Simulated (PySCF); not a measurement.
O$_{2}$, charge +1, doublet, at a GFN2-xTB geometry (a state made from the parent by changing its charge; the spin is typed, not shown lowest).

PySCF was given this input:
```python
from pyscf import gto, scf, dft

mol = gto.Mole()
mol.atom = '''
    O    -0.000000   -0.000000   -0.549573
    O     0.000000    0.000000    0.549573
'''
mol.basis = '6-31g'
mol.charge = 1
mol.spin = 1
mol.verbose = 3
mol.build()

mf = dft.UKS(mol)
mf.xc = 'b3lyp'
mf.kernel()
```

Q: What does this run give for the HOMO energy, <S^2>, Mulliken (on the basis functions themselves) charges in atom order, total energy?

A: 
HOMO energy: -20.47 eV
<S^2>: 0.752
Mulliken (on the basis functions themselves) charges in atom order: O1 0.50, O2 0.50
total energy: -149.777310 Ha

These values belong to the state on which the SCF converged, which isn't shown to be the lowest.
